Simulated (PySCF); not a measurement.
How methods differ on the ionisation energy of Md⁸⁵⁺

Md⁸⁵⁺ [Ne] 3s2 3p4 (3P) → Md⁸⁶⁺ [Ne] 3s2 3p3 (4S), as a difference of total energies. Computed with PySCF 2.14 in an uncontracted even-tempered set (16 s from 32 bohr⁻², ratio 2.5; 13 p from 41 bohr⁻², ratio 2.5; 4 d from 160 bohr⁻², ratio 2.7; 4 f from 240 bohr⁻², ratio 2.7), with the spin-free X2C one-electron Hamiltonian (Gaussian nucleus). Correlated levels: outer shells: 1s2 frozen; virtual orbitals above 40 to 60 times the deepest correlated orbital energy dropped. The calculations carry no spin-orbit coupling.

```
                method  ionisation energy (eV)
                   UHF                 12963.3
                   LDA                 12964.9
                   PBE                 12967.9
                  PBE0                 12967.3
                r2SCAN                 12967.4
             BHandHLYP                 12966.9
               r2SCAN0                 12966.9
    MP2 (outer shells)                 12964.8
SCS-MP2 (outer shells)                 12964.9
```

Spin-orbit coupling is strong in these open shells (close to jj coupling). The scalar numbers leave it out and a first-order estimate fails, so it can dominate the gap to the real levels.

The ground level that NIST lists for one species does not belong to the high-spin term computed here, so part of any gap is the choice of state.

Breit and QED terms and the two-electron picture change are absent.

For comparison: 12500 ± 220 eV (theoretical estimate listed by NIST; NIST Atomic Spectra Database, ionization energies).
